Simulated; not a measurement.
All-electron atom: At+ in [Hg] 6p4.

Method: scalar-relativistic Kohn-Sham, PBEsol, spin-unpolarised, spherical densities, finite nucleus; Fermi nuclear charge, rms radius 5.5391 fm; computed with a radial shooting solver on a logarithmic mesh with Libxc functionals.

Energy parts (Ry):
part                        energy
total                  -45707.2525
kinetic                 52175.2255
electron-nucleus      -114451.9863
Hartree                 17379.2011
exchange-correlation     -809.6929

Orbitals (lengths in bohr, moments of r in powers of bohr):
orbital,occ.,eigenvalue (Ry),<r^2>,<1/r>
1s,2,-7043.674,0.0003254,107.2
2s,2,-1277.655,0.004913,25.20
2p,6,-1087.385,0.004237,21.86
3s,2,-312.2342,0.03153,9.334
3p,6,-258.2248,0.03295,8.371
3d,10,-205.4992,0.02732,7.833
4s,2,-74.01366,0.1490,4.039
4p,6,-56.31574,0.1714,3.612
4d,10,-36.57072,0.1904,3.255
4f,14,-14.96419,0.2071,2.883
5s,2,-14.35866,0.6958,1.743
5p,6,-9.24647,0.9008,1.500
5d,10,-3.57061,1.443,1.171
6s,2,-2.05208,4.140,0.6721
6p,4,-1.06682,6.906,0.5135

The highest occupied level is 6p at -14.515 eV. Summed over all electrons, <r^2> = 63.83 bohr^2, which gives a Langevin (diamagnetic) susceptibility term of -50.6 x 10^-6 cm^3/mol. The electron density at the nucleus is 3.802e+06 e/bohr^3 (large components only).

Run time: the calculation behind this needed 0.2 s on one thread (processor not recorded).
